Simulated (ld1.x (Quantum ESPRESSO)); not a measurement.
Transferability test, PAW potential for Mn

ld1.x (Quantum ESPRESSO) 7.5 input, shortened:

```
&input
   title='Mn', zed=25., rel=2, dft='PBE', iswitch=3,
   config='[Ar] 3d5 4s1.5 4p0 4f-2', rel_dist='average'
 /
 &inputp
   pseudotype=3, lpaw=.true., tm=.true., lloc=-1, rcloc=1.35,
   nlcc=.true., new_core_ps=.true., rcore=1.00,
   which_augfun='BESSEL', rmatch_augfun=1.00
 /
8
3S  1  0   2.00   0.00  1.50  1.80  0.0
4S  2  0   1.50   0.00  1.50  1.80  0.0
3P  2  1   6.00   0.00  1.25  1.35  0.0
4P  3  1   0.00   0.00  1.25  1.35  0.0
3D  3  2   5.00   0.00  1.35  1.60  0.0
3D  3  2   0.00   0.15  1.35  1.60  0.0
4F  4  3  -2.00   0.30  1.30  1.65  0.0
4F  4  3  -2.00   2.80  1.30  1.65  0.0
 &test
   configts(1)='3s2 3p6 3d5 4s1.5 4p0'
 /
```

Open shells are filled in proportion to 2j + 1 (rel_dist='average').

Energies are relative to the spin-unpolarised reference configuration 3s2 3p6 3d5 4s1.5 4p0; without spin polarisation the order of configurations can differ from experiment. Not all tests gave a result: test run stopped at test 5 of 7 (negative rho), 1 before it not solved. Left out of the table: 3s2 3p6 3d4 4s0 4p0 (solver errors, printed error -2142 eV). The frozen-core shift is the all-electron ΔE with the core orbitals held at their reference shape minus the fully relaxed ΔE.

```tsv
valence configuration	charge	ΔE all-electron (eV)	error AE − PS (meV)	frozen-core shift (meV)
3s2 3p6 3d5 4s2 4p0	0	-3.361	+0.1	0.0
3s2 3p6 3d5 4s1 4p0	+1	5.055	0.0	0.0
3s2 3p6 3d5 4s0 4p0	+2	20.654	+0.1	+0.1
```

Levels in the configuration 3s2 3p6 3d5 4s2 4p0:

```
   level  all-electron (eV)  pseudo (eV)
3s j=1/2            -85.861      -85.860
3p j=1/2            -55.432      -55.431
3p j=3/2            -54.161      -54.161
3d j=3/2             -6.842       -6.842
3d j=5/2             -6.724       -6.724
4s j=1/2             -5.106       -5.106
```

The ghost test of this file was not conclusive.

Cost: the calculation behind this took 6.4 s on one thread (processor not recorded).
